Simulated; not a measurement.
# Molecular dynamics of Ta₂₇HCl

Input file:

```yaml
crystal:
  lattice:
    - [9.93, 0.0, 0.0]
    - [4.965, 7.02157, 0.0]
    - [0.0, 0.0, 16.681047]
  atoms:
    - { symbol: Ta, position: [0.0, 0.0, 0.0599483] }
    - { symbol: Ta, position: [0.3333333, 0.0, 0.0599483] }
    - { symbol: Ta, position: [0.6666667, 0.0, 0.0599483] }
    - { symbol: Ta, position: [0.0, 0.3333333, 0.0599483] }
    - { symbol: Ta, position: [0.3333333, 0.3333333, 0.0599483] }
    - { symbol: Ta, position: [0.6666667, 0.3333333, 0.0599483] }
    - { symbol: Ta, position: [0.0, 0.6666667, 0.0599483] }
    - { symbol: Ta, position: [0.3333333, 0.6666667, 0.0599483] }
    - { symbol: Ta, position: [0.6666667, 0.6666667, 0.0599483] }
    - { symbol: Ta, position: [-0.16710643, 0.33389171, 0.19280468] }
    - { symbol: Ta, position: [0.16682043, 0.33310142, 0.19204101] }
    - { symbol: Ta, position: [0.50021099, 0.33301915, 0.19214871] }
    - { symbol: Ta, position: [-0.16629889, 0.66665039, 0.19196044] }
    - { symbol: Ta, position: [0.16654279, 0.66661305, 0.19212826] }
    - { symbol: Ta, position: [0.49959373, 0.66665321, 0.19226732] }
    - { symbol: Ta, position: [-0.16668368, 1.00010273, 0.19205264] }
    - { symbol: Ta, position: [0.16660819, 1.00018976, 0.19214573] }
    - { symbol: Ta, position: [0.50014881, 0.9993821, 0.19279774] }
    - { symbol: Ta, position: [0.00098655, -0.00230648, 0.32462625] }
    - { symbol: Ta, position: [0.33086783, 0.00164582, 0.32446235] }
    - { symbol: Ta, position: [0.66775269, 0.00106575, 0.32427704] }
    - { symbol: Ta, position: [0.00245687, 0.33180392, 0.32424625] }
    - { symbol: Ta, position: [0.3320554, 0.33552746, 0.32464717] }
    - { symbol: Ta, position: [0.66607589, 0.3312349, 0.32446508] }
    - { symbol: Ta, position: [0.00012215, 0.66650467, 0.3242842] }
    - { symbol: Ta, position: [0.33301991, 0.6665996, 0.32438382] }
    - { symbol: Ta, position: [0.66625461, 0.66665092, 0.33058693] }
    - { symbol: Cl, position: [0.64467947, 0.66252346, 0.49017673] }
    - { symbol: H, position: [0.76983031, 0.65897673, 0.51753579] }
basis:
  ecutwfc: 420.0
kpoints:
  mp_grid: { grid: [2, 2, 1] }
hamiltonian:
  xc: pbesol
  pseudopotentials: { kind: paw, paw: { folder: soft_1 } }
scf:
  occupations: { method: fermi_dirac, width: 0.05 }
  lower_state_search: "off"
md:
  timestep: 0.75
  n_steps: 90
  ensemble: nvt_nose_hoover
  temperature: 1200.0
  initial_velocities: maxwell_boltzmann
  seed: 310893
  nose_hoover: { tau: 100.0, chain_length: 3 }
  constraints: [{ sites: [0, 1, 2, 3, 4, 5, 6, 7, 8] }]
```

Command:

```bash
$ dft run input.yaml --threads 4 --pin off --max-ram 10240MiB --backend cpu --events-out ev --progress --plain --runs-dir out
```

It starts from a relaxed structure.

Output, in part (one step line in 4):

```
md step     0: t =     0.00 fs  T =  1200.0 K  F+E_penalty+E_count = -265854.53702310 eV  E_kin = 3.102240 eV  conserved = -265851.43478313 eV  (12 SCF iters)
md step     4: t =     3.00 fs  T =  1191.3 K  F+E_penalty+E_count = -265854.51444936 eV  E_kin = 3.079831 eV  conserved = -265851.43462182 eV  (7 SCF iters)
md step     8: t =     6.00 fs  T =  1175.0 K  F+E_penalty+E_count = -265854.47237778 eV  E_kin = 3.037701 eV  conserved = -265851.43472574 eV  (2 SCF iters)
md step    12: t =     9.00 fs  T =  1146.0 K  F+E_penalty+E_count = -265854.39717379 eV  E_kin = 2.962759 eV  conserved = -265851.43462700 eV  (5 SCF iters)
md step    16: t =    12.00 fs  T =  1107.9 K  F+E_penalty+E_count = -265854.29817834 eV  E_kin = 2.864090 eV  conserved = -265851.43469669 eV  (3 SCF iters)
md step    20: t =    15.00 fs  T =  1058.9 K  F+E_penalty+E_count = -265854.17062685 eV  E_kin = 2.737390 eV  conserved = -265851.43462030 eV  (7 SCF iters)
md step    24: t =    18.00 fs  T =  1003.5 K  F+E_penalty+E_count = -265854.02612731 eV  E_kin = 2.594203 eV  conserved = -265851.43461381 eV  (3 SCF iters)
md step    28: t =    21.00 fs  T =   943.0 K  F+E_penalty+E_count = -265853.86768891 eV  E_kin = 2.437717 eV  conserved = -265851.43464637 eV  (3 SCF iters)
md step    32: t =    24.00 fs  T =   875.4 K  F+E_penalty+E_count = -265853.69030205 eV  E_kin = 2.263203 eV  conserved = -265851.43454681 eV  (3 SCF iters)
md step    36: t =    27.00 fs  T =   806.2 K  F+E_penalty+E_count = -265853.50783004 eV  E_kin = 2.084293 eV  conserved = -265851.43463121 eV  (3 SCF iters)
md step    40: t =    30.00 fs  T =   732.1 K  F+E_penalty+E_count = -265853.31163593 eV  E_kin = 1.892752 eV  conserved = -265851.43451677 eV  (7 SCF iters)
md step    44: t =    33.00 fs  T =   661.0 K  F+E_penalty+E_count = -265853.12225624 eV  E_kin = 1.708727 eV  conserved = -265851.43457457 eV  (3 SCF iters)
md step    48: t =    36.00 fs  T =   589.3 K  F+E_penalty+E_count = -265852.93070959 eV  E_kin = 1.523392 eV  conserved = -265851.43458320 eV  (3 SCF iters)
md step    52: t =    39.00 fs  T =   515.6 K  F+E_penalty+E_count = -265852.73321550 eV  E_kin = 1.332812 eV  conserved = -265851.43453411 eV  (3 SCF iters)
md step    56: t =    42.00 fs  T =   443.9 K  F+E_penalty+E_count = -265852.54076373 eV  E_kin = 1.147696 eV  conserved = -265851.43450154 eV  (2 SCF iters)
md step    60: t =    45.00 fs  T =   378.9 K  F+E_penalty+E_count = -265852.36503260 eV  E_kin = 0.979584 eV  conserved = -265851.43441944 eV  (7 SCF iters)
md step    64: t =    48.00 fs  T =   327.9 K  F+E_penalty+E_count = -265852.22537323 eV  E_kin = 0.847640 eV  conserved = -265851.43437129 eV  (2 SCF iters)
md step    68: t =    51.00 fs  T =   295.3 K  F+E_penalty+E_count = -265852.13316312 eV  E_kin = 0.763297 eV  conserved = -265851.43439877 eV  (3 SCF iters)
md step    72: t =    54.00 fs  T =   279.1 K  F+E_penalty+E_count = -265852.08304416 eV  E_kin = 0.721507 eV  conserved = -265851.43444937 eV  (3 SCF iters)
md step    76: t =    57.00 fs  T =   274.5 K  F+E_penalty+E_count = -265852.06200385 eV  E_kin = 0.709557 eV  conserved = -265851.43452908 eV  (3 SCF iters)
md step    80: t =    60.00 fs  T =   274.3 K  F+E_penalty+E_count = -265852.05140127 eV  E_kin = 0.709124 eV  conserved = -265851.43454594 eV  (7 SCF iters)
md step    84: t =    63.00 fs  T =   278.3 K  F+E_penalty+E_count = -265852.05034501 eV  E_kin = 0.719484 eV  conserved = -265851.43443269 eV  (3 SCF iters)
md step    88: t =    66.00 fs  T =   291.4 K  F+E_penalty+E_count = -265852.07159871 eV  E_kin = 0.753327 eV  conserved = -265851.43458892 eV  (3 SCF iters)
md step    90: t =    67.50 fs  T =   298.3 K  F+E_penalty+E_count = -265852.08244818 eV  E_kin = 0.771249 eV  conserved = -265851.43451773 eV  (7 SCF iters)
```

The run went to its last step. The conserved energy stayed within 0.015 meV per atom of its start (net change 0.0091 meV per atom), so the integration is sound. The mean temperature of the second half is 69 % below the set value. A run of 0.068 ps of so small a system gives no equilibrium averages. Limits of this set-up: coarse k mesh, thin slab, slab without dipole correction, odd electron count without spin, no dispersion correction for a molecule that may bind weakly, PAW files made for another functional, a typed lattice constant that wasn't relaxed here.

Mean squared displacements from the first frame to the last: Ta 0.02 Å², Cl 0.44 Å², H 1.28 Å².

Last frame:

```xyz
29
Lattice="9.9300 0.0000 0.0000 4.9650 7.0216 0.0000 0.0000 0.0000 16.6810" Properties=species:S:1:pos:R:3
Ta 0.000 0.000 1.000
Ta 3.310 0.000 1.000
Ta 6.620 0.000 1.000
Ta 1.655 2.341 1.000
Ta 4.965 2.341 1.000
Ta 8.275 2.341 1.000
Ta 3.310 4.681 1.000
Ta 6.620 4.681 1.000
Ta 9.930 4.681 1.000
Ta -0.155 2.401 3.157
Ta 3.315 2.192 3.105
Ta 6.557 2.426 3.108
Ta 1.699 4.582 2.987
Ta 4.925 4.668 3.221
Ta 8.339 4.726 3.274
Ta 3.359 7.017 3.137
Ta 6.428 7.122 3.246
Ta 10.113 7.054 3.263
Ta 0.058 0.022 5.332
Ta 3.253 -0.039 5.431
Ta 6.618 0.156 5.500
Ta 1.689 2.397 5.280
Ta 5.060 2.571 5.462
Ta 8.217 2.150 5.349
Ta 3.356 4.878 5.181
Ta 6.713 4.526 5.500
Ta 10.018 4.783 5.489
Cl 9.818 5.144 8.606
H 10.939 5.520 7.941
```

The run took 17 min on 4 threads of Arm Neoverse V2, on a shared host, peak memory 4.7 GiB.
